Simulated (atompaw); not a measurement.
## How hard is this Np (Z = 93) PAW (atompaw) potential?

| Quantity | Value |
| --- | --- |
| Element | neptunium |
| Generator | atompaw 4.2.0.5 |
| Type | PAW |
| Functional | PBE |
| Relativity | scalar-relativistic |
| Frozen core | [Xe] 4f14 5d10 |
| Valence charge | 15 |
| Reference configuration | 5f4 6s2 6p6 6d1 7s2 7p0 |
| Partial waves | 6s (bound): rc 2.50 bohr; 7s (bound): rc 2.15 bohr; 6p (bound): rc 2.50 bohr; 7p (bound, empty): rc 2.75 bohr; 6d (bound): rc 2.75 bohr; 6d channel at 1.75 Ry: rc 2.75 bohr; 5f (bound): rc 2.00 bohr; 5f channel at 0.45 Ry: rc 2.00 bohr |
| Local potential | bessel scheme, radius 2.65 bohr |
| Core correction | smooth core density matched at 2.50 bohr |
| Augmentation charge | sinc compensation charge, radius 2.50 bohr; PAW radius 2.75 bohr; waves and projectors: custom polynom vanderbiltortho |

The pseudo-atom Hamiltonian at the reference potential is diagonalised in spherical Bessel functions j_l(qr) that vanish at 20 bohr, with q² up to the cutoff. All-electron valence levels (Ry): 6s -3.6717, 7s -0.3164, 6p -1.7634, 7p -0.0836, 6d -0.1663, 5f -0.3140.

How do the lowest levels (Ry) of each channel move with the cutoff, and are there ghosts?

```tsv
cutoff (Ry)	s #1	s #2	p #1	p #2	p #3	d #1	d #2	f #1	f #2	Σ f·Δε (mRy)
8	-3.6697	-0.3145	-1.7399	-0.0828	0.0503	-0.1624	0.0494	0.0942	0.2012	1785.6
12	-3.6709	-0.3162	-1.7626	-0.0834	0.0501	-0.1661	0.0492	0.0940	0.1978	1639.1
15	-3.6713	-0.3162	-1.7627	-0.0834	0.0500	-0.1662	0.0491	0.0527	0.0976	1472.0
21	-3.6717	-0.3164	-1.7633	-0.0835	0.0500	-0.1663	0.0491	-0.2421	0.0948	288.2
25	-3.6717	-0.3164	-1.7634	-0.0835	0.0500	-0.1663	0.0491	-0.3010	0.0947	52.3
35	-3.6717	-0.3164	-1.7634	-0.0835	0.0500	-0.1663	0.0491	-0.3106	0.0947	13.7
45	-3.6717	-0.3164	-1.7634	-0.0835	0.0500	-0.1663	0.0491	-0.3130	0.0947	4.1
50	-3.6717	-0.3164	-1.7634	-0.0835	0.0500	-0.1663	0.0491	-0.3135	0.0947	1.8
60	-3.6717	-0.3164	-1.7634	-0.0835	0.0500	-0.1663	0.0491	-0.3137	0.0947	1.0
70	-3.6717	-0.3164	-1.7634	-0.0835	0.0500	-0.1663	0.0491	-0.3138	0.0947	0.6
90	-3.6717	-0.3164	-1.7634	-0.0835	0.0500	-0.1663	0.0491	-0.3139	0.0947	0.2
400	-3.6717	-0.3164	-1.7634	-0.0835	0.0500	-0.1663	0.0491	-0.3140	0.0947	0.0
```

Result: no extra level below or beside the all-electron valence levels (s, p, d, f tested); 10 mRy is reached at 45 Ry and 1 mRy at 70 Ry.

Timing: the atompaw run behind this took 10 s of wall time on one thread (processor not recorded).
